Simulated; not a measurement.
Reactions of C₃H₄FI, SMILES `FC1(I)CC1`.

Program: an electronic-structure code. Geometries: PBE0-D4/def2-TZVP. ΔE: electronic, gas phase. CCSD(T)/CBS adds triple-zeta CCSD(T) − MP2 to the extrapolated MP2 energy (def2 sets, frozen cores). This one scheme is used for every species, atoms too. For atomizations the MP2-based limit and the directly extrapolated one differ by several kJ/mol either way, and by 10 to 25 for some Ge, Se and Sn compounds, so smaller differences from it don't rank the levels. Functionals use def2-TZVPP. No spin–orbit coupling; open shells (•) take unrestricted orbitals. Spin–orbit coupling would lower the free atoms: a little for C, F; strongly for I. Elements past krypton have def2 core potentials. For Br, I outer-core shells are correlated without core-valence functions, so the limit isn't a true one: a few kJ/mol of doubt a bond, and 10 to 20 or more in all where bonds break to atoms. Scalar relativity is left out up to krypton. One conformer a species, not always the lowest.

```json
{"reaction": "`FC1(I)CC1` + H₂O → `OC1(F)CC1` + HI", "ωB97M-V (kJ/mol)": "-11", "B2PLYP (kJ/mol)": "-8", "CCSD(T)/CBS(def2) (kJ/mol)": "4"}
{"reaction": "`FC1(I)CC1` → 3 C• + F• + 4 H• + I•", "ωB97M-V (kJ/mol)": "3412", "B2PLYP (kJ/mol)": "3366", "CCSD(T)/CBS(def2) (kJ/mol)": "3408"}
{"reaction": "`FC1(I)CC1` + CH₄ → `CC1(I)CC1` + H–F", "ωB97M-V (kJ/mol)": "-43", "B2PLYP (kJ/mol)": "-43", "CCSD(T)/CBS(def2) (kJ/mol)": "-61"}
{"reaction": "`FC1(I)CC1` + HBr → `FC1(Br)CC1` + HI", "ωB97M-V (kJ/mol)": "2", "B2PLYP (kJ/mol)": "4", "CCSD(T)/CBS(def2) (kJ/mol)": "8"}
```

Largest T1 diagnostic: 0.010, for `OC1(F)CC1`.

Wall times of runs on species here (2 to 12 atoms): PBE0-D4/def2-TZVPP single point (9 runs), 0.15 to 20 s each; B97M-V/def2-TZVPP single point (7 runs), 0.45 to 9.5 s each; wB97M-V/def2-TZVPP single point (9 runs), 0.55 to 65 s each; PBE0-D4/def2-TZVP vibrational analysis (7 runs), 0.8 s to 2.1 min each. They ran on 2 to 4 threads of various AMD EPYC and Arm Neoverse processors (where recorded). Some hosts were shared, so the times are rough. The program was a development build.
